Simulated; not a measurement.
Values are calculated unless marked as measured or tabulated.
Hs6+, configuration [Rn] 5f14 6d2. Level of theory: scalar-relativistic Kohn-Sham, LDA (Slater exchange, Perdew-Wang correlation), spin-polarised, spherical densities, finite nucleus; open shells are filled with parallel spins first (spin-orbit coupling, left out, can overturn this in heavy ions); Fermi nuclear charge, rms radius 5.97 fm (estimated from 0.836 A^(1/3) + 0.57 fm) (a radial shooting solver on a logarithmic mesh with Libxc functionals).

Unscreened Slater integrals over Kohn-Sham orbitals (eV). They are taken over the spin-up orbitals. Empty in this configuration: 7s.

F0(6d,6d): 14.920
F2(6d,6d): 8.2008
F4(6d,6d): 5.6014
F0(6d,5f): 18.189
F2(6d,5f): 5.9127
F4(6d,5f): 3.0604
G1(6d,5f): 2.2511
G3(6d,5f): 1.9967
G5(6d,5f): 1.6036
F0(6d,6p): 16.628
F2(6d,6p): 8.5067
G1(6d,6p): 9.6805
G3(6d,6p): 6.1715
F0(6d,6s): 17.514
G2(6d,6s): 4.7683
F0(6d,7s): 12.720
G2(6d,7s): 4.3071
F0(5f,5f): 30.907
F2(5f,5f): 15.689
F4(5f,5f): 10.418
F6(5f,5f): 7.7226
F0(5f,6p): 22.658
F2(5f,6p): 9.3927
G2(5f,6p): 4.8544
G4(5f,6p): 3.8166
F0(5f,6s): 26.382
G3(5f,6s): 7.2771
F0(5f,7s): 14.477
G3(5f,7s): 0.88606
F0(6p,6p): 19.507
F2(6p,6p): 10.764
F0(6p,6s): 21.286
G1(6p,6s): 12.767
F0(6p,7s): 13.561
G1(6p,7s): 1.8208
F0(6s,6s): 24.004
F0(6s,7s): 14.032
G0(6s,7s): 0.76472
F0(7s,7s): 11.533

Derived for the open shells (J is the average intra-shell exchange parameter used in DFT+U). 6d: Racah B = F2/49 - 5 F4/441 = 0.1039 eV, C = 35 F4/441 = 0.4446 eV, C/B = 4.28, F4/F2 = 0.683, J = (F2 + F4)/14 = 0.9859 eV.

Timing: the calculation behind this took 0.39 s of wall time on one thread (processor not recorded).
